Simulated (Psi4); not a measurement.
Intended: disilylmethane (CH8Si2), singlet, geometry from GFN2-xTB, Psi4 with BLYP/def2-SVP.

Psi4 was given this input:
```
memory 2 GB

molecule mol {
0 1
Si    1.46950070    0.67524300   -0.00431472
C     0.24995850   -0.77336248
Si   -1.58286457   -0.32449931    0.06814671
H     2.83970087    0.18299439   -0.18517777
H     1.18101404    1.66895244   -1.04054280
H     1.35867644    1.29737643    1.31671504
H     0.51380546   -1.52489859    0.60468436
H     0.38453397   -1.25453083   -1.11051382
H    -1.98252766    0.63279647   -0.96544211
H    -1.80486526    0.26122046    1.39181573
H    -2.40299462   -1.53414758   -0.06071914
}

set basis def2-svp
set reference rks

energy('blyp')
print_variables()
```

What the program printed (banner, timings and long lists left out):

```
Traceback (most recent call last):
  File "psi4", line 375, in <module>
  File "<string>", line 15, in <module>
  File "site-packages/psi4/driver/molutil.py", line 285, in geometry
  File "site-packages/qcelemental/molparse/from_string.py", line 263, in from_string
  File "site-packages/qcelemental/molparse/from_string.py", line 237, in from_string
  File "site-packages/qcelemental/molparse/from_string.py", line 218, in parse_as_psi4_ish

qcelemental.exceptions.MoleculeFormatError: Unprocessable Molecule remnants under [psi4, xyz, xyz+, psi4+]:
C     0.24995850   -0.77336248

Printing out the relevant lines from the Psithon --> Python processed input file:
    from psi4.driver.wrapper_database import database, db, DB_RGT, DB_RXN
    from psi4.driver.wrapper_autofrag import auto_fragments
    psi4_io = core.IOManager.shared_object()
    core.set_memory_bytes(2000000000)

--> mol = geometry("""
    0 1
    Si    1.46950070    0.67524300   -0.00431472
    C     0.24995850   -0.77336248
    Si   -1.58286457   -0.32449931    0.06814671
    H     2.83970087    0.18299439   -0.18517777

!------------------------------------------------------------------!
!                                                                  !
!  Unprocessable Molecule remnants under [psi4, xyz, xyz+, psi4+]: !
! C     0.24995850   -0.77336248                                   !
!                                                                  !
!------------------------------------------------------------------!
```

Find the mistake and give the fix.

The z coordinate of atom 2 was lost. The program stops before any SCF cycle: `qcelemental.exceptions.MoleculeFormatError: Unprocessable Molecule remnants under [psi4, xyz, xyz+, psi4+]:`. Mend: give three coordinates.
```diff
 0 1
-Si    1.46950070    0.67524300   -0.00431472
-C     0.24995850   -0.77336248
-Si   -1.58286457   -0.32449931    0.06814671
-H     2.83970087    0.18299439   -0.18517777
-H     1.18101404    1.66895244   -1.04054280
-H     1.35867644    1.29737643    1.31671504
-H     0.51380546   -1.52489859    0.60468436
-H     0.38453397   -1.25453083   -1.11051382
-H    -1.98252766    0.63279647   -0.96544211
-H    -1.80486526    0.26122046    1.39181573
-H    -2.40299462   -1.53414758   -0.06071914
+  Si    1.469501    0.675243   -0.004315
+  C     0.249959   -0.773362   -0.140745
+  Si   -1.582865   -0.324499    0.068147
+  H     2.839701    0.182994   -0.185178
+  H     1.181014    1.668952   -1.040543
+  H     1.358676    1.297376    1.316715
+  H     0.513805   -1.524899    0.604684
+  H     0.384534   -1.254531   -1.110514
+  H    -1.982528    0.632796   -0.965442
+  H    -1.804865    0.261220    1.391816
+  H    -2.402995   -1.534148   -0.060719
 }
```
The mended run converges to -621.62178 Eh.
